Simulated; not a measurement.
Ionisation ladder of bismuth, from Bi to Bi6+. Each ion is in the ground configuration listed by NIST, and IE = E(next ion) - E(this ion). Calculated with a radial shooting solver on a logarithmic mesh with Libxc functionals: Dirac Kohn-Sham, LDA (Slater exchange, Perdew-Wang correlation), spin-unpolarised, spherical densities, point nucleus; open shells fill j = l - 1/2 first.

| species | configuration | E (hartree) | IE, Delta-SCF (eV) | -e(HOMO) (eV) | HOMO | <r> HOMO (bohr) | IE, NIST (eV) | kind | error (eV) |
|---|---|---|---|---|---|---|---|---|---|
| Bi | [Hg] 6p3 | -21569.9993 | 7.138 | 3.894 | 6p3/2 | 3.24 | 7.286 | exp. | -0.147 |
| Bi+ | [Hg] 6p2 | -21569.7370 | 16.993 | 12.843 | 6p1/2 | 2.59 | 16.703 | exp. | +0.290 |
| Bi2+ | [Hg] 6p1 | -21569.1125 | 25.768 | 21.271 | 6p1/2 | 2.43 | 25.571 | exp. | +0.198 |
| Bi3+ | [Hg] | -21568.1655 | 45.896 | 40.446 | 6s1/2 | 2.01 | 45.4 | exp. | +0.526 |
| Bi4+ | [Xe] 4f14 5d10 6s1 | -21566.4789 | 57.037 | 51.412 | 6s1/2 | 1.95 | 54.86 | exp. | +2.181 |
| Bi5+ | [Xe] 4f14 5d10 | -21564.3828 | 88.227 | 79.583 | 5d5/2 | 1.21 | 88 | semi-emp. | -0.173 |
| Bi6+ | [Xe] 4f14 5d9 | -21561.1405 | 106.01 | 96.996 | 5d5/2 | 1.18 | 103 | theory | +3.0 |

Reference values: NIST Atomic Spectra Database (exp. = measured, semi-emp. = semi-empirical, theory = theoretical value adopted there). Errors are taken from the NIST values before rounding. The ionisation energy per charge of the ion left behind rises most, in proportion, at Bi3+ ([Hg]), from 8.589 to 11.474 eV. Against the entries that are not theoretical the mean signed error is +0.9 % and the largest +4.0 %. Spin polarisation and multiplet splitting are left out, so open shells lie too high by an amount that depends on their filling.

Beside tabulated values, note that spin-unpolarised runs miss the spin-polarisation part of the exchange energy of open shells.

Cost: 8 timed runs behind this needed 0.13 to 2.4 s of wall time each (median 0.14 s), on one thread (processor not recorded).
